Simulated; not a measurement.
The numbers below are computed, except where a source is named.
The rhenium ion Re4+, 71 electrons, occupied as [Xe] 4f14 5d2 6d1 (not the ground configuration). Level of theory: Dirac Kohn-Sham, PBE, spin-unpolarised, spherical densities, point nucleus; open shells fill j = l - 1/2 first (a radial shooting solver on a logarithmic mesh with Libxc functionals).

Normalised radial functions P(r) = r R(r) (large component), r in bohr:

| r | 5s1/2 |
|---|---|
| 0.001688 | 0.1005 |
| 0.001965 | 0.1114 |
| 0.002306 | 0.1235 |
| 0.002684 | 0.1355 |
| 0.003125 | 0.1477 |
| 0.003667 | 0.1604 |
| 0.004269 | 0.1720 |
| 0.00497 | 0.1823 |
| 0.005832 | 0.1910 |
| 0.00679 | 0.1962 |
| 0.007904 | 0.1971 |
| 0.009276 | 0.1919 |
| 0.0108 | 0.1795 |
| 0.01257 | 0.1584 |
| 0.01475 | 0.1250 |
| 0.01717 | 0.0819 |
| 0.01999 | 0.0277 |
| 0.02346 | -0.0401 |
| 0.02731 | -0.1111 |
| 0.0318 | -0.1829 |
| 0.03732 | -0.2499 |
| 0.04344 | -0.2943 |
| 0.05057 | -0.3074 |
| 0.05935 | -0.2751 |
| 0.06909 | -0.1935 |
| 0.08043 | -0.0642 |
| 0.09439 | 0.1071 |
| 0.1099 | 0.2726 |
| 0.1279 | 0.3989 |
| 0.1501 | 0.4408 |
| 0.1748 | 0.3603 |
| 0.2035 | 0.1595 |
| 0.2388 | -0.1395 |
| 0.2779 | -0.4253 |
| 0.3236 | -0.6145 |
| 0.3797 | -0.6200 |
| 0.4421 | -0.4106 |
| 0.5146 | -0.0319 |
| 0.6039 | 0.4438 |
| 0.7031 | 0.8477 |
| 0.8185 | 1.1080 |
| 0.9605 | 1.1791 |
| 1.118 | 1.0687 |
| 1.302 | 0.8450 |
| 1.528 | 0.5711 |
| 1.778 | 0.3413 |
| 2.07 | 0.1757 |
| 2.429 | 0.0731 |
| 2.828 | 0.0261 |
| 3.293 | 0.0076 |
| 3.864 | 0.0016 |
| 4.498 | 0.0003 |
| 5.237 | 0.0000 |
| 6.145 | 0.0000 |
| 7.154 | 0.0000 |
| 8.328 | 0.0000 |
| 9.774 | 0.0000 |
| 11.38 | 0.0000 |

5s1/2: eigenvalue -136.23 eV, 4 radial nodes at r = 0.0214, 0.0856, 0.222, 0.520 bohr, <r> = 1.03 bohr, 90 % of the charge inside 1.46 bohr.

The run behind this took 0.17 s on one thread (processor not recorded).
